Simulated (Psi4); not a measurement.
Input for Psi4:
```
memory 2 GB

molecule mol {
-1 2
C    -1.160545   -0.042206    0.361801
Si    0.557851    0.018464   -0.213228
H    -1.786896    0.805471    0.041220
H    -1.696400   -0.974873    0.123815
H     1.378116   -1.094263    0.379246
H     1.258529    1.258410    0.270099
}

set {
  basis 6-31g
  reference uks
}

energy('blyp')
print_variables()
```

Problem. Predict the <S^2> from Psi4 with BLYP/6-31G.

Solution. 0.753

Problem. Give the total energy at the level BLYP/6-31G.

Solution. -329.8331 Eh

A gas-phase anion may not be bound at this level; its values then depend on the basis.

These values belong to the state on which the SCF converged, which isn't shown to be the lowest.
